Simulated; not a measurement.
Pm3+, configuration [Xe] 4f4.

Method: Dirac Kohn-Sham, B86b exchange with PBE correlation, spin-unpolarised, spherical densities, finite nucleus; open shells are shared between the two j in proportion to 2j + 1; Fermi nuclear charge, rms radius 4.962 fm; computed with a radial shooting solver on a logarithmic mesh with Libxc functionals.

Energy parts (eV):
total: -272821.23
kinetic: 294986.49
electron-nucleus: -665708.56
Hartree: 104149.98
exchange-correlation: -6249.13

Orbitals (lengths in bohr, moments of r in powers of bohr; <r^-3> diverges for s and p1/2; r(max) is where P^2 peaks):
[
 {"orbital": "1s1/2", "occ.": "2", "eigenvalue (eV)": "-45009.49", "<1/r>": "67.42", "<r^-3>": "-", "<r>": "0.02318", "r(max)": "0.01479"},
 {"orbital": "2s1/2", "occ.": "2", "eigenvalue (eV)": "-7340.760", "<1/r>": "15.99", "<r^-3>": "-", "<r>": "0.09845", "r(max)": "0.08395"},
 {"orbital": "2p1/2", "occ.": "2", "eigenvalue (eV)": "-6953.321", "<1/r>": "15.97", "<r^-3>": "-", "<r>": "0.08244", "r(max)": "0.06370"},
 {"orbital": "2p3/2", "occ.": "4", "eigenvalue (eV)": "-6393.035", "<1/r>": "14.30", "<r^-3>": "8410", "<r>": "0.08896", "r(max)": "0.06924"},
 {"orbital": "3s1/2", "occ.": "2", "eigenvalue (eV)": "-1625.810", "<1/r>": "5.804", "<r^-3>": "-", "<r>": "0.2601", "r(max)": "0.2388"},
 {"orbital": "3p1/2", "occ.": "2", "eigenvalue (eV)": "-1459.652", "<1/r>": "5.718", "<r^-3>": "-", "<r>": "0.2498", "r(max)": "0.2258"},
 {"orbital": "3p3/2", "occ.": "4", "eigenvalue (eV)": "-1347.002", "<1/r>": "5.297", "<r^-3>": "1742", "<r>": "0.2624", "r(max)": "0.2376"},
 {"orbital": "3d3/2", "occ.": "4", "eigenvalue (eV)": "-1058.151", "<1/r>": "5.168", "<r^-3>": "289.3", "<r>": "0.2339", "r(max)": "0.1899"},
 {"orbital": "3d5/2", "occ.": "6", "eigenvalue (eV)": "-1033.747", "<1/r>": "5.062", "<r^-3>": "260.2", "<r>": "0.2378", "r(max)": "0.1932"},
 {"orbital": "4s1/2", "occ.": "2", "eigenvalue (eV)": "-348.2448", "<1/r>": "2.418", "<r^-3>": "-", "<r>": "0.5920", "r(max)": "0.5521"},
 {"orbital": "4p1/2", "occ.": "2", "eigenvalue (eV)": "-284.9512", "<1/r>": "2.313", "<r^-3>": "-", "<r>": "0.6069", "r(max)": "0.5586"},
 {"orbital": "4p3/2", "occ.": "4", "eigenvalue (eV)": "-260.2529", "<1/r>": "2.173", "<r^-3>": "383.0", "<r>": "0.6351", "r(max)": "0.5837"},
 {"orbital": "4d3/2", "occ.": "4", "eigenvalue (eV)": "-156.0611", "<1/r>": "1.956", "<r^-3>": "53.50", "<r>": "0.6791", "r(max)": "0.5969"},
 {"orbital": "4d5/2", "occ.": "6", "eigenvalue (eV)": "-151.6485", "<1/r>": "1.921", "<r^-3>": "47.57", "<r>": "0.6891", "r(max)": "0.6051"},
 {"orbital": "4f5/2", "occ.": "1.71429", "eigenvalue (eV)": "-31.9457", "<1/r>": "1.397", "<r^-3>": "6.266", "<r>": "0.9320", "r(max)": "0.6239"},
 {"orbital": "4f7/2", "occ.": "2.28571", "eigenvalue (eV)": "-31.4158", "<1/r>": "1.384", "<r^-3>": "6.074", "<r>": "0.9419", "r(max)": "0.6286"},
 {"orbital": "5s1/2", "occ.": "2", "eigenvalue (eV)": "-69.2013", "<1/r>": "0.9466", "<r^-3>": "-", "<r>": "1.406", "r(max)": "1.275"},
 {"orbital": "5p1/2", "occ.": "2", "eigenvalue (eV)": "-51.5839", "<1/r>": "0.8437", "<r^-3>": "-", "<r>": "1.560", "r(max)": "1.386"},
 {"orbital": "5p3/2", "occ.": "4", "eigenvalue (eV)": "-47.9376", "<1/r>": "0.7965", "<r^-3>": "56.20", "<r>": "1.638", "r(max)": "1.454"},
 {"orbital": "5d3/2", "occ.": "0", "eigenvalue (eV)": "-24.5120", "<1/r>": "0.5771", "<r^-3>": "4.677", "<r>": "2.217", "r(max)": "1.869"},
 {"orbital": "5d5/2", "occ.": "0", "eigenvalue (eV)": "-24.1320", "<1/r>": "0.5681", "<r^-3>": "4.148", "<r>": "2.249", "r(max)": "1.897"},
 {"orbital": "6s1/2", "occ.": "0", "eigenvalue (eV)": "-21.5920", "<1/r>": "0.3979", "<r^-3>": "-", "<r>": "3.232", "r(max)": "3.011"}
]

The highest occupied level is 4f7/2 at -31.416 eV. The density falls to 0.001 e/bohr^3 at r = 3.35 bohr.

Time and hardware: the calculation behind this took 0.16 s of wall time on one thread (processor not recorded).
